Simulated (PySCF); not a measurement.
BBr₂, SMILES Br[B-]Br (connectivity only; charge and spin as stated), charge -1, multiplicity 1. Heavy atoms are numbered as in [B-:1]([Br:2])[Br:3].

Coordinates come from a B3LYP-D3(BJ)/def2-SVPD optimisation.

The numbers are results of PySCF with ωB97X/def2-TZVPD, not measurements.

Mulliken values depend strongly on the basis, most of all with diffuse functions as here. Atomic charges (e), one atom of each kind:

| atom | IAO | Mulliken | meta-Löwdin |
|---|---|---|---|
| B1 | -0.38 | -0.40 | (withheld) |
| Br2 | -0.31 | -0.30 | (withheld) |

Task: Fill in the missing entries. (An estimate is asked for; the answer gives what the named calculation found.)

Result: 
- B1, meta-Löwdin: -0.31
- Br2, meta-Löwdin: -0.34
